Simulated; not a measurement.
Cu(NH3)(vinyl) (C₂H₆CuN). Total charge 0; singlet. Geometry PBE0-D4/def2-SVP.

```
atom   x (Å)   y (Å)   z (Å)
  C1   0.094   1.241   0.866
  C2   1.203   1.300   1.622
 Cu3  -0.371  -0.138  -0.329
  N4  -0.861  -1.581  -1.583
  H5  -1.772  -1.418  -2.016
  H6  -0.912  -2.489  -1.119
  H7  -0.184  -1.674  -2.342
  H8  -0.583   2.104   0.987
  H9   1.971   0.515   1.610
 H10   1.416   2.138   2.303
```

Another isomer (singlet) lies 0.09 eV lower at PBE0-D4/def2-TZVP; other spin states weren't run for this one.

Question: Estimate the orbital energies around the gap (eV) with PBE-D4/def2-SVP, BLYP-D4/def2-TZVP, r2SCAN-D4/def2-TZVP, B97M-V/def2-TZVP, PBE0-D4/def2-SVP.

Answer: 
| orbital | PBE-D4/def2-SVP | BLYP-D4/def2-TZVP | r2SCAN-D4/def2-TZVP | B97M-V/def2-TZVP | PBE0-D4/def2-SVP |
| --- | --- | --- | --- | --- | --- |
| HOMO−13 | -16.62 | -16.90 | -18.05 | -18.42 | -19.04 |
| HOMO−12 | -13.30 | -13.24 | -13.82 | -13.90 | -15.06 |
| HOMO−11 | -13.30 | -13.23 | -13.82 | -13.89 | -15.06 |
| HOMO−10 | -11.96 | -12.22 | -12.98 | -13.17 | -13.83 |
| HOMO−9 | -9.92 | -9.97 | -10.46 | -10.55 | -11.57 |
| HOMO−8 | -9.27 | -9.42 | -9.90 | -9.97 | -10.85 |
| HOMO−7 | -7.89 | -8.10 | -8.48 | -8.60 | -9.39 |
| HOMO−6 | -5.63 | -5.90 | -6.12 | -6.20 | -7.26 |
| HOMO−5 | -5.56 | -5.83 | -6.09 | -6.17 | -7.05 |
| HOMO−4 | -4.74 | -5.17 | -5.32 | -5.56 | -6.77 |
| HOMO−3 | -4.51 | -5.08 | -5.25 | -5.40 | -6.69 |
| HOMO−2 | -4.51 | -5.08 | -5.24 | -5.40 | -6.69 |
| HOMO−1 | -4.35 | -4.65 | -4.85 | -4.94 | -5.71 |
| HOMO | -4.19 | -4.48 | -4.58 | -4.61 | -5.28 |
| LUMO | -0.95 | -1.30 | -0.67 | -1.17 | -0.17 |
| LUMO+1 | 0.48 | 0.10 | 0.24 | 0.29 | 1.59 |
| LUMO+2 | 1.46 | 0.90 | 1.40 | 1.04 | 2.27 |
| LUMO+3 | 1.59 | 1.04 | 1.72 | 1.24 | 2.60 |
| LUMO+4 | 1.61 | 1.04 | 1.99 | 1.41 | 2.63 |
| LUMO+5 | 2.16 | 1.31 | 2.01 | 1.55 | 3.23 |

Wall time of the runs with 10 atoms in the input: PBE-D4/def2-SVP single point, 1.7 s; PBE0-D4/def2-SVP single point, 2.1 s; BLYP-D4/def2-TZVP single point, 2.7 s; r2SCAN-D4/def2-TZVP single point, 5.5 s; B97M-V/def2-TZVP single point, 13 s. They ran on 2 threads of Arm Neoverse V1. Launch command: `dft run in.yaml --threads 2 --pin off --events-out ev --progress --plain --max-ram 4352MiB`. The times give a sense of scale, and aren't a controlled comparison. The hosts were shared, and the program was a development build.
